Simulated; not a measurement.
Reaction (substitution at a C–B bond): `CB(C)CO` + `C#CS` → `C#CSCO` + `CBC`

Program: an electronic-structure code. Geometries: PBE0-D4/def2-TZVP. ΔE: electronic, gas phase. CBS: MP2 limit from def2 TZ/QZ plus the TZ coupled-cluster correction, frozen cores. This one scheme is used for every species. DFT in def2-TZVPP. B3LYP here is the variant with VWN-RPA as its local correlation; programs differ in this. Each species was taken in one conformer, which may not be the lowest.

```
             level  ΔE (kcal/mol)  difference from CCSD(T)/CBS
            PBE-D4            5.9                         -1.0
         r2SCAN-D4            6.3                         -0.6
           PBE0-D4            6.7                         -0.2
          B3LYP-D4            6.2                         -0.7
           ωB97X-V            6.9                          0.0
           ωB97M-V            7.4                          0.5
            B2PLYP            6.0                         -0.9
               PBE            5.7                         -1.2
            r2SCAN            6.3                         -0.6
              PBE0            6.5                         -0.4
             B3LYP            6.0                         -0.9
     HF/def2-TZVPP            6.0                         -0.9
    MP2/def2-TZVPP            6.2                         -0.7
SCS-MP2/def2-TZVPP            6.0                         -0.9
   CCSD/def2-TZVPP            7.7                          0.8
CCSD(T)/def2-TZVPP            7.2                          0.3
     HF/def2-QZVPP            6.0                         -0.9
    MP2/def2-QZVPP            6.0                         -0.9
SCS-MP2/def2-QZVPP            5.9                         -1.0
      HF/CBS(def2)            6.0                         -0.9
     MP2/CBS(def2)            5.9                         -1.0
    CCSD/CBS(def2)            7.4                          0.5
       CCSD(T)/CBS            6.9                            0
```

Largest T1 diagnostic among the species: 0.013.

From PBE to PBE0 (25 % exact exchange), in def2-TZVPP and without D4, ΔE moves by +0.8 kcal/mol.

CCSD(T)/CBS has its own doubt, a few kJ/mol and more with outer-core shells, so smaller differences from it don't rank the levels.

Wall-clock times of runs on species here (5 to 14 atoms): PBE-D4/def2-TZVPP single point (4 runs), 1.9 to 4.4 s each on 2 to 4 threads; r2SCAN-D4/def2-TZVPP single point (4 runs), 3.6 to 8 s each on 2 to 4 threads; B97M-V/def2-TZVPP single point (3 runs), 6 to 11 s each on 2 threads; MP2/def2-QZVPP single point (3 runs), 23 to 49 s each on 2 to 4 threads; PBE0-D4/def2-TZVP vibrational analysis (3 runs), 43 s to 2.8 min each on 2 threads; CCSD(T)/def2-QZVPP single point, 2.2 min on 2 threads. They ran on Arm Neoverse N1 or Arm Neoverse V2 (where recorded). Some hosts were shared, so the times are rough. The program was a development build.
